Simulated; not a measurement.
Results of a calculation; reference values are marked as such.
Ionisation ladder of osmium, from Os LXVII to Os LXXVI. Each ion is in the ground configuration listed by NIST, and IE = E(next ion) - E(this ion), with E = 0 for the bare nucleus. Code: a radial shooting solver on a logarithmic mesh with Libxc functionals. Model: non-relativistic Kohn-Sham, LDA (Slater exchange, Perdew-Wang correlation), spin-unpolarised, spherical densities, point nucleus; relativity is left out, which matters for an element this heavy.

| species | configuration | E (hartree) | IE, Delta-SCF (eV) | <r> HOMO (bohr) | IE, NIST (eV) | kind | error (eV) |
|---|---|---|---|---|---|---|---|
| Os LXVII | [Ne] | -10892.0907 | 16379.4 | 0.0698 | 16560 | theory | -180.6 |
| Os LXVIII | [He] 2s2 2p5 | -10290.1590 | 16715.9 | 0.0694 | 16900 | theory | -184.1 |
| Os LXIX | [He] 2s2 2p4 | -9675.8620 | 17053.7 | 0.0690 | 17270 | theory | -216.3 |
| Os LXX | [He] 2s2 2p3 | -9049.1491 | 17392.5 | 0.0686 | 17620 | theory | -227.5 |
| Os LXXI | [He] 2s2 2p2 | -8409.9878 | 17731.3 | 0.0683 | 19600 | theory | -1868.7 |
| Os LXXII | [He] 2s2 2p1 | -7758.3755 | 18068.7 | 0.0679 | 20030 | theory | -1961.3 |
| Os LXXIII | [He] 2s2 | -7094.3644 | 18539.4 | 0.0806 | 20570 | theory | -2030.6 |
| Os LXXIV | [He] 2s1 | -6413.0554 | 18798.8 | 0.0803 | 20920.6 | theory | -2121.8 |
| Os LXXV | [He] | -5722.2131 | 77325 | 0.0199 | 83976.2 | theory | -6651.4 |
| Os LXXVI | 1s1 | -2880.5789 | 78385 | 0.0198 | 85614.4 | theory | -7229.9 |

Reference values: NIST Atomic Spectra Database (exp. = measured, semi-emp. = semi-empirical, theory = theoretical value adopted there). The ionisation energy per charge of the ion left behind rises most, in proportion, at Os LXXV ([He]), from 254.04 to 1031.0 eV. Relativity is left out here, which matters for elements this heavy. Spin polarisation and multiplet splitting are left out, so open shells lie too high by an amount that depends on their filling.

Beside tabulated values, note that spin-unpolarised runs miss the spin-polarisation part of the exchange energy of open shells.

Timing: 10 timed runs behind this took 0.02 to 0.03 s of wall time each (median 0.03 s), on one thread (processor not recorded).
